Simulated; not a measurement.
Four-centre ligand exchange

Start structure (Si$_{2}$H$_{6}$F$_{2}$, closed shell), relaxed at PBE0-D4/def2-TZVP:

Si1  (-1.867, 0.550, -0.331)
H2  (-1.763, -0.772, -0.974)
F3  (-3.137, 1.296, -0.919)
F4  (-0.587, 1.407, -0.721)
H5  (-1.983, 0.518, 1.139)
H6  (2.830, -1.596, 0.890)
Si7  (1.873, -0.594, 0.357)
H8  (0.515, -0.913, 0.876)
H9  (1.856, -0.659, -1.125)
H10  (2.264, 0.764, 0.808)
(Å)

The step: SiH₂F₂ ([F][SiH2][F]) + SiH₄ → Si₂H₄F₂ ([F][SiH]([F])[SiH3]) + H₂; bonds formed: Si1–Si7, H2–H6; bonds broken: Si1–H2, H6–Si7. Program: an electronic-structure code. Basis: def2-TZVPP and def2-QZVPP. Cores are frozen in the correlated methods. Extrapolation: Hartree–Fock as exp(−7.88 √X), correlation as X^−2.97. Energies below are by CCSD(T) at an estimated basis limit (MP2 extrapolated from triple and quadruple zeta, plus CCSD(T) − MP2 in triple zeta).

**Question.** What are the electronic barrier and the energy of the step, from the start structure to the end structure? (An estimate is asked for; the value comes from the calculation.)

**Answer.** By the calculation: Barrier 325.6 kJ/mol; step energy 35.3 kJ/mol (uphill); reverse barrier, their difference, 290.3 kJ/mol. Barrier and step energy count from the start structure, the reverse barrier from the end structure.

The saddle point: One imaginary mode of 1217i cm⁻¹.
```tsv
pair	start (Å)	saddle (Å)	end (Å)
Si1–Si7	3.97	2.55	2.34
H2–H6	5.02	1.02	0.75
Si1–H2	1.47	1.82	3.68
H6–Si7	1.48	1.68	3.67
```

Zero-point energy (harmonic, PBE0-D4): ZPE is 144.3 kJ/mol at the start and 140.0 kJ/mol at the saddle, so the barrier goes from 325.6 to 321.3 kJ/mol.

No T1 diagnostic of these runs exceeds 0.014.

Labels in which every atom is bracketed show which atoms are joined, not bond orders.

For scale, one of the runs: CCSD(T)/def2-TZVPP, 230 basis functions, launched by `dft run in.yaml --threads 4 --pin off --events-out ev --progress --plain --max-ram 9574MiB`. Time: 83 s of wall clock on 4 CPU threads of an Arm Neoverse V2; the host was shared. Peak host memory: 3.8 GiB.
